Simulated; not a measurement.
The numbers below are computed, except where a source is named.
All-electron atom: Yb+ in [Xe] 4f14 6p1 (not the ground configuration).

Level of theory: Dirac Kohn-Sham, PBE, spin-unpolarised, spherical densities, point nucleus; open shells fill j = l - 1/2 first (a radial shooting solver on a logarithmic mesh with Libxc functionals).

Energy parts (hartree):
total: -14075.5927
kinetic: 15640.7205
electron-nucleus: -34938.2761
Hartree: 5516.4256
exchange-correlation: -294.4627

Orbitals (lengths in bohr, moments of r in powers of bohr; <r^-3> diverges for s and p1/2; r(max) is where P^2 peaks):
| orbital | occ. | eigenvalue (hartree) | r(max) | <r^2> | <r^-3> | small-component weight |
|---|---|---|---|---|---|---|
| 1s1/2 | 2 | -2248.203 | 0.01236 | 0.0005298 | - | 6.90e-02 |
| 2s1/2 | 2 | -380.9071 | 0.07075 | 0.008150 | - | 1.55e-02 |
| 2p1/2 | 2 | -363.2875 | 0.05296 | 0.005860 | - | 1.55e-02 |
| 2p3/2 | 4 | -324.8063 | 0.05938 | 0.007072 | 13470 | 1.42e-02 |
| 3s1/2 | 2 | -86.07705 | 0.1996 | 0.05358 | - | 5.03e-03 |
| 3p1/2 | 2 | -78.31174 | 0.1874 | 0.04945 | - | 4.97e-03 |
| 3p3/2 | 4 | -70.14369 | 0.2008 | 0.05619 | 2975 | 4.59e-03 |
| 3d3/2 | 4 | -56.94718 | 0.1581 | 0.04401 | 509.4 | 4.47e-03 |
| 3d5/2 | 6 | -55.16283 | 0.1618 | 0.04587 | 441.4 | 4.36e-03 |
| 4s1/2 | 2 | -17.16849 | 0.4555 | 0.2689 | - | 1.63e-03 |
| 4p1/2 | 2 | -14.02781 | 0.4569 | 0.2800 | - | 1.54e-03 |
| 4p3/2 | 4 | -12.17946 | 0.4853 | 0.3175 | 673.3 | 1.39e-03 |
| 4d3/2 | 4 | -7.01989 | 0.4860 | 0.3561 | 99.13 | 1.20e-03 |
| 4d5/2 | 6 | -6.68350 | 0.4952 | 0.3710 | 84.22 | 1.16e-03 |
| 4f5/2 | 6 | -0.43089 | 0.4806 | 0.8215 | 12.69 | 7.09e-04 |
| 4f7/2 | 8 | -0.38245 | 0.4862 | 0.8809 | 12.02 | 6.87e-04 |
| 5s1/2 | 2 | -2.31222 | 1.072 | 1.648 | - | 3.22e-04 |
| 5p1/2 | 2 | -1.46512 | 1.171 | 2.124 | - | 2.51e-04 |
| 5p3/2 | 4 | -1.24054 | 1.262 | 2.502 | 79.65 | 2.14e-04 |
| 5d3/2 | 0 | -0.27883 | 1.879 | 8.667 | 3.541 | 6.68e-05 |
| 5d5/2 | 0 | -0.26741 | 1.948 | 9.323 | 2.859 | 6.16e-05 |
| 6s1/2 | 0 | -0.36755 | 3.031 | 13.95 | - | 3.83e-05 |
| 6p1/2 | 1 | -0.23965 | 3.870 | 21.97 | - | 2.37e-05 |
| 6p3/2 | 0 | -0.22239 | 4.140 | 24.74 | 6.346 | 2.15e-05 |

The highest occupied level is 6p1/2 at -6.521 eV. The configuration is held as typed, so some empty levels lie below it. The density falls to 0.001 e/bohr^3 at r = 4.59 bohr.

Timing: the run behind this took 0.26 s of wall time on one thread (processor not recorded).
